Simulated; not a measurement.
Species: Nb. Configuration: [Ar] 3d10 4s2 4p5.5 4d4 5s1 5d0.5 (fractional occupations, a model configuration). Method: Dirac Kohn-Sham, PW91, spin-unpolarised, spherical densities, point nucleus; open shells are shared between the two j in proportion to 2j + 1; computed with a radial shooting solver on a logarithmic mesh with Libxc functionals.

X-ray form factor f0, the Fourier transform of the density (f0(0) = 41):

sin(theta)/lambda (1/angstrom),f0 (electrons)
0.05,39.585
0.1,37.416
0.15,34.784
0.2,32.198
0.25,29.816
0.3,27.674
0.4,24.108
0.5,21.361
0.6,19.161
0.8,15.522
1,12.430
1.25,9.457
1.5,7.541
2,5.690

The calculation behind this took 0.31 s on one thread (processor not recorded).
